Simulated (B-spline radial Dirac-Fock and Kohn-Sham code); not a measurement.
**Elastic and transport cross sections of moscovium for electrons**

Level of theory: relativistic (Dirac) partial waves in the static field of the Dirac-Fock atom with Furness-McCarthy exchange, without polarisation or absorption potentials; a radial finite-basis atomic code. σ_tr1 and σ_tr2 weight the cross section with 1 − P₁ and 1 − P₂ of cos θ; "backward" is the share scattered beyond 90°.

```
energy (eV)  σ (a₀²)  σ_tr1 (a₀²)  σ_tr2 (a₀²)  σ/σ_tr1  backward (%)
       3000     8.03         1.11         1.18     7.25           5.6
       3030     8.00         1.10         1.17     7.30           5.6
       3050     7.97         1.09         1.17     7.33           5.6
       4780     6.44        0.645        0.770     9.98           4.1
       4820        ?            ?            ?        ?             ?
       4860     6.39        0.633        0.758     10.1           4.0
       5000     6.30        0.611        0.738     10.3           3.9
       5560     5.98        0.536        0.666     11.2           3.5
       7540     5.14        0.364        0.490     14.1           2.5
       8400     4.87        0.316        0.438     15.4           2.2
       8530     4.83        0.309        0.431     15.6           2.2
```

Task: Fill in the row for 4.82 keV.

Result: σ = 6.41 a₀², σ_tr1 = 0.639 a₀², σ_tr2 = 0.764 a₀², σ/σ_tr1 = 10.0, backward 4.1 %. The ratio σ/σ_tr1 is roughly the number of elastic collisions that randomise the direction.

Values without a named source are computed, but for edge energies of neutral atoms, which are taken from tables.
